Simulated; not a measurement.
Reaction (substitution at a C–Ge bond): `C[CH](C)[Ge][NH2]` + H₂Te → `CC(C)[TeH]` + `[NH2][GeH]`

Isolated molecules relaxed with PBE0-D4/def2-TZVP; ΔE leaves out vibrations. CBS: MP2 limit from def2 TZ/QZ plus the TZ coupled-cluster correction, frozen cores. DFT in def2-TZVPP. def2 core potentials past Kr. For Ge, Te outer-core shells are correlated without core-valence functions, which leaves a few kJ/mol of doubt a bond. Scalar relativity is left out up to krypton. Each species was taken in one conformer, which may not be the lowest.

Is it downhill or uphill in electronic energy at CCSD(T)/CBS, and by how much? (Estimate.)

Computed: Uphill: ΔE = +0.10 eV.

What do these levels give: PBE0-D4, r2SCANh-D4, ωB97M-V, B2PLYP, LC-ωPBE, HF/def2-TZVPP? (An estimate is asked.)

The calculation gave: PBE0-D4 0.13, r2SCANh-D4 0.13, ωB97M-V 0.13, B2PLYP 0.10, LC-ωPBE 0.15, HF/def2-TZVPP 0.08 eV.

What do rigid-rotor, harmonic-oscillator terms from PBE0-D4/def2-TZVP frequencies (298.15 K, 1 bar) make of the CCSD(T)/CBS value? (Best estimate.)

The calculation gave: ΔZPE = +0.05 eV, ΔH = +0.12 eV, ΔS = -1 J/(mol·K), ΔG = +0.12 eV. Modes under 50 cm⁻¹ make the entropy rough.

Largest T1 diagnostic among the species: 0.015.

Leaving LDA and LC-ωPBE aside and taking each functional with its dispersion term where it has one, the values, not all of them listed here, spread over 0.06 eV, from B97M-V to CAM-B3LYP-D4. LDA lies +0.06 eV from PBE without D4. At CCSD(T), def2-SVP lies +0.07 eV from the extrapolated value and def2-TZVPP +0.04 eV.

Wall-clock times of runs on species here (3 to 14 atoms): PBE0-D4/def2-TZVPP single point (4 runs), 0.25 to 4 s each; B3LYP-D4/def2-TZVPP single point (4 runs), 0.35 to 6.5 s each; wB97M-V/def2-TZVPP single point (4 runs), 0.95 to 15 s each; CCSD(T)/def2-TZVPP single point (4 runs), 0.75 s to 5.3 min each. They ran on 2 to 8 threads of Arm Neoverse V1 (where recorded). Some hosts were shared, and the program was a development build.
